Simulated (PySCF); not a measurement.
Isomers of C6H12SSi2, mass 172.020 u with the commonest isotopes. Method: PBE0-D3(BJ)/def2-SVP geometry optimisation, gas phase (PySCF). One conformer each, none proved a minimum here; rigid rotors.

Task: Order these by rotational constant A, smallest first.
A. `[CH2:1]=[C:2]([CH3:3])[CH2:4][C:5]#[C:6][SiH2:7][S:8][SiH3:9]` with C1–C2–C4–C5 121°, C6–Si7–S8–Si9 -49°
B. `[CH2:1]=[C:2]([CH3:3])[Si@@H:4]([C:5]#[C:6][SiH3:7])[S:8][CH3:9]` with C1–C2–Si4–C5 -4°, C2–Si4–S8–C9 -60°
C. `[CH:1]#[C:2][Si@@H:3]([S:4][SiH3:5])[CH:6]1[CH2:7][CH2:8][CH2:9]1` with C2–Si3–S4–Si5 -50°, C2–Si3–C6–C7 172°, Si3–C6–C7–C8 -99°, C6–C7–C8–C9 -16°, C7–C8–C9–C6 16°, Si3–C6–C9–C8 99°
D. `[SiH3:1][CH2:2][CH2:3][SiH2:4][c:5]1[cH:6][cH:7][cH:8][s:9]1` with Si1–C2–C3–Si4 180°, C2–C3–Si4–C5 179°, C3–Si4–C5–C6 106°
E. `[CH3:1][CH2:2][Si@H:3]([SiH3:4])[c:5]1[cH:6][cH:7][cH:8][s:9]1` with C1–C2–Si3–Si4 177°, C2–Si3–C5–C6 -137°

Result: E (1255 MHz), B (1309 MHz), A (1417 MHz), C (1589 MHz), D (2556 MHz).

Task: Order these by radius of gyration √(Σ m r²/M), largest first.
A. `[CH3:1][CH2:2][Si@H:3]([SiH3:4])[c:5]1[cH:6][cH:7][cH:8][s:9]1` with C1–C2–Si3–Si4 177°, C2–Si3–C5–C6 -137°
B. `[CH2:1]=[C:2]([CH3:3])[CH2:4][C:5]#[C:6][SiH2:7][S:8][SiH3:9]` with C1–C2–C4–C5 121°, C6–Si7–S8–Si9 -49°
C. `[CH2:1]=[C:2]([CH3:3])[Si@@H:4]([C:5]#[C:6][SiH3:7])[S:8][CH3:9]` with C1–C2–Si4–C5 -4°, C2–Si4–S8–C9 -60°
D. `[SiH3:1][CH2:2][CH2:3][SiH2:4][c:5]1[cH:6][cH:7][cH:8][s:9]1` with Si1–C2–C3–Si4 180°, C2–C3–Si4–C5 179°, C3–Si4–C5–C6 106°
E. `[CH:1]#[C:2][Si@@H:3]([S:4][SiH3:5])[CH:6]1[CH2:7][CH2:8][CH2:9]1` with C2–Si3–S4–Si5 -50°, C2–Si3–C6–C7 172°, Si3–C6–C7–C8 -99°, C6–C7–C8–C9 -16°, C7–C8–C9–C6 16°, Si3–C6–C9–C8 99°

Result: D (2.994 Å), C (2.738 Å), B (2.644 Å), E (2.529 Å), A (2.423 Å).

Task: Order these by rotational constant B, largest first.
A. `[CH2:1]=[C:2]([CH3:3])[Si@@H:4]([C:5]#[C:6][SiH3:7])[S:8][CH3:9]` with C1–C2–Si4–C5 -4°, C2–Si4–S8–C9 -60°
B. `[CH:1]#[C:2][Si@@H:3]([S:4][SiH3:5])[CH:6]1[CH2:7][CH2:8][CH2:9]1` with C2–Si3–S4–Si5 -50°, C2–Si3–C6–C7 172°, Si3–C6–C7–C8 -99°, C6–C7–C8–C9 -16°, C7–C8–C9–C6 16°, Si3–C6–C9–C8 99°
C. `[CH2:1]=[C:2]([CH3:3])[CH2:4][C:5]#[C:6][SiH2:7][S:8][SiH3:9]` with C1–C2–C4–C5 121°, C6–Si7–S8–Si9 -49°
D. `[SiH3:1][CH2:2][CH2:3][SiH2:4][c:5]1[cH:6][cH:7][cH:8][s:9]1` with Si1–C2–C3–Si4 180°, C2–C3–Si4–C5 179°, C3–Si4–C5–C6 106°
E. `[CH3:1][CH2:2][Si@H:3]([SiH3:4])[c:5]1[cH:6][cH:7][cH:8][s:9]1` with C1–C2–Si3–Si4 177°, C2–Si3–C5–C6 -137°

Result: E (704.3 MHz), B (612.9 MHz), C (540.7 MHz), A (509.2 MHz), D (357.1 MHz).

```csv
SMILES,point group,Ia (u·Å²),Ib (u·Å²),Ic (u·Å²),κ,μa (D),μb (D),μc (D)
[SiH3]CC[SiH2]c1cccs1,C1,197.70,1415.12,1471.55,-0.99,0.79,0.21,0.52
CC[Si@H]([SiH3])c1cccs1,C1,402.58,717.57,899.95,-0.59,0.66,0.74,0.23
C#C[Si@@H](S[SiH3])C1CCC1,C1,318.03,824.61,1057.81,-0.76,0.73,1.33,0.15
C=C(C)CC#C[SiH2]S[SiH3],C1,356.74,934.60,1113.15,-0.82,2.27,0.21,0.49
C=C(C)[Si@@H](C#C[SiH3])SC,C1,386.19,992.49,1200.77,-0.80,0.14,1.05,1.50
```

Cost: 5 timed runs behind this (PBE0-D3(BJ)/def2-SVP geometry optimisation; inputs of 21 atoms) needed 4.4 to 14 min of wall time each (median 6 min), on one thread of Arm Neoverse N1 or Arm Neoverse V2. The hosts were shared, so the times are rough.
